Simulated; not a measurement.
Species: Yb2+. Configuration: [Xe] 4f14. Method: scalar-relativistic Kohn-Sham, r2SCAN, spin-polarised, spherical densities, finite nucleus; meta-GGA in the generalised Kohn-Sham scheme; Fermi nuclear charge, rms radius 5.3108 fm; computed with a radial shooting solver on a logarithmic mesh with Libxc functionals.

Local quantities along the radius. ELF = 1/(1 + alpha^2) is the electron localisation function; alpha = (tau - tau_W)/tau_unif compares the Pauli kinetic energy density with that of the uniform gas (summed over spins); 4 pi r^2 rho is in e/bohr; s = |grad rho|/(2 (3 pi^2)^(1/3) rho^(4/3)) is the reduced gradient. tau is taken from the large components.

r (bohr),ELF,alpha,4 pi r^2 rho,s
0.001531,0.999,0.02568,11.63,0.7132
0.002074,0.999,0.02854,18.17,0.6421
0.002811,0.999,0.03335,27.62,0.5965
0.00381,0.998,0.04152,40.46,0.5730
0.005164,0.997,0.05605,56.40,0.5702
0.006998,0.993,0.08385,73.59,0.5884
0.009561,0.979,0.1449,88.37,0.6296
0.01296,0.925,0.2858,94.79,0.6868
0.01756,0.718,0.6270,91.24,0.7259
0.0238,0.399,1.227,84.41,0.6382
0.03225,0.353,1.355,88.96,0.3905
0.04371,0.595,0.8249,110.5,0.2802
0.05924,0.744,0.5869,127.0,0.3704
0.08029,0.581,0.8493,113.6,0.4869
0.1088,0.340,1.392,96.38,0.3519
0.1475,0.584,0.8436,110.0,0.2178
0.1999,0.723,0.6188,105.5,0.4097
0.2709,0.336,1.407,63.74,0.5381
0.3671,0.415,1.186,57.94,0.1588
0.4975,0.714,0.6332,64.11,0.3084
0.6743,0.540,0.9233,39.59,0.5435
0.9139,0.340,1.393,19.91,0.5492
1.248,0.527,0.9476,12.14,0.5670
1.692,0.538,0.9271,5.730,0.9431
2.293,0.211,1.936,1.505,1.864
3.108,0.014,8.366,0.2007,4.286
4.212,0.000,62.04,0.01411,11.19
5.708,0.000,514.1,0.0005807,34.13

On this mesh the ELF has minima near r = 0.028, 0.11, 0.32, 0.91 bohr, which separate the shells, and maxima near 0.059 (0.74), 0.20 (0.72), 0.50 (0.71), 1.5 (0.58).

Time and hardware: the run behind this took 0.25 s of wall time on one thread (processor not recorded).
